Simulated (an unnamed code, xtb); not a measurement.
## Relative energy of two structures of C6H7Al

Structure I: `C#C[CH2][AlH][CH2]C#C`, a singlet. Structure II: a singlet given by its coordinates. Both are isolated molecules in the gas phase, relaxed with B3LYP-D3(BJ)/def2-SVP; the shapes shown needn't be the lowest conformers.

I (Å):

```xyz
14

C    -4.3285    0.6740    0.3798
C    -3.1641    0.3628    0.2360
C    -1.7631    0.0500    0.0303
C     1.1636    1.1132   -1.2914
C     1.6037   -0.1527   -0.7357
C     1.9013   -1.2238   -0.2473
Al   -0.7687    1.4333   -0.9690
H    -5.3601    0.9360    0.5144
H    -1.2348   -0.1040    0.9905
H    -1.6349   -0.9043   -0.5153
H    -1.4368    2.7612   -1.5125
H     1.7353    1.9585   -0.8627
H     1.3497    1.1580   -2.3815
H     2.1904   -2.1662    0.1765
```

II (Å):

```csv
atom,x (Å),y (Å),z (Å)
C,-0.5510,-1.3516,1.2324
C,-1.8081,-1.1067,1.4173
C,-3.0073,-0.5511,1.1891
C,-1.2744,-0.6972,-2.0499
C,-0.5050,1.7773,0.1430
C,-0.2524,2.9523,0.3633
Al,-0.8785,-0.0630,-0.2493
H,0.1429,-1.9824,1.7852
H,-3.3104,0.3600,1.7163
H,-3.7723,-1.0807,0.6112
H,-0.3469,-0.7894,-2.6420
H,-1.9331,0.0013,-2.5919
H,-1.7559,-1.6887,-2.0411
H,-0.0309,3.9859,0.5596
```

Close contacts (Å): C1–C2 1.29, C1–Al7 1.99, C2–C3 1.34, C2–Al7 2.18, C4–Al7 1.95, C5–C6 1.22, C5–Al7 1.92, C1–H8 1.09, C3–H9 1.10, C3–H10 1.10, C4–H11 1.10, C4–H12 1.10, C4–H13 1.10, C6–H14 1.08.

Task: Which of the two would you expect CCSD(T)/def2-SVP + ΔMP2/def2-TZVPP electronic energies to favour?

Result: Structure II; the calculation gives E(II) − E(I) = −1.141 eV.

How the difference moves with the method:

| level | geometry | E(II) − E(I) (eV) | departure from the last row (eV) | job, with rough time for the two |
| --- | --- | --- | --- | --- |
| B3LYP-D3(BJ)/def2-SVP | B3LYP-D3(BJ)/def2-SVP | −1.043 | +0.098 | optimisation, 6.2 min |
| HF/def2-SVP | B3LYP-D3(BJ)/def2-SVP | −0.767 | +0.374 | part of the CCSD(T) run |
| MP2/def2-SVP | B3LYP-D3(BJ)/def2-SVP | −0.938 | +0.203 | part of the CCSD(T) run |
| CCSD(T)/def2-SVP | B3LYP-D3(BJ)/def2-SVP | −0.987 | +0.154 | single point |
| CCSD(T)/def2-SVP + ΔMP2/def2-TZVPP | B3LYP-D3(BJ)/def2-SVP | −1.141 |  | single point, 2.5 min |

The levels shown agree on the order. The largest departure from CCSD(T)/def2-SVP + ΔMP2/def2-TZVPP is that of HF/def2-SVP, 0.374 eV. A small imaginary or near-zero mode remains, so no thermal terms are given. Levels run at GFN2-xTB geometries aren't shown. The last row adds to CCSD(T) the change of the MP2 difference between the two basis sets, here −0.154 eV, a large step that makes the value less sure.

The correlated steps freeze 11 core orbitals. Run with the unnamed code, xtb 6.7.1; the last row on 2 threads of Intel(R) Xeon(R) Processor @ 2.50GHz (Skylake/Cascade Lake) on a shared host.
